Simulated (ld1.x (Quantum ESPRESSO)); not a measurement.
Reading a pseudo-wave (astatine)

Columns: radius, all-electron u(r) and pseudo u(r) of the 5d shell (level -39.58 eV) of astatine in the configuration [Xe] 4f14 5d10 6s2 6p5; revPBE, scalar-relativistic, TM scheme, ld1.x (Quantum ESPRESSO) 7.5.

```csv
r (bohr),all-electron,pseudo
0.095,0.3888,0.0047
0.190,-0.1141,0.0361
0.285,-0.5470,0.1131
0.380,-0.4475,0.2418
0.475,-0.0670,0.4127
0.570,0.3504,0.6036
0.665,0.6885,0.7864
0.760,0.9152,0.9347
0.855,1.0384,1.0316
0.950,1.0797,1.0719
1.045,1.0634,1.0613
1.140,1.0097,1.0119
1.235,0.9346,0.9378
1.330,0.8492,0.8516
1.425,0.7611,0.7623
1.520,0.6752,0.6756
1.615,0.5943,0.5944
1.710,0.5199,0.5199
1.805,0.4527,0.4527
1.900,0.3926,0.3926
1.995,0.3394,0.3394
2.090,0.2927,0.2927
2.185,0.2518,0.2518
2.280,0.2163,0.2163
2.375,0.1855,0.1855
2.470,0.1588,0.1588
```

Problem. How many radial nodes do the two functions have?

Solution. The all-electron 5d function has n − l − 1 = 2; the pseudo-wave has 0, since the states of the same l below it are removed with the core.

Problem. At about which radius was the pseudo-wave matched?

Solution. 1.80 bohr. The columns agree to 0.0005 from 1.52 bohr on; several derivatives are matched, so the curves merge somewhat inside the radius.

Problem. Is the pseudo-wave norm-conserving?

Solution. Yes: the TM scheme keeps the norm inside the radius equal to the all-electron one, which fixes the energy derivative of the logarithmic derivative at the level.

Cost: the calculation behind this took 1.4 s of wall time on one thread (processor not recorded).
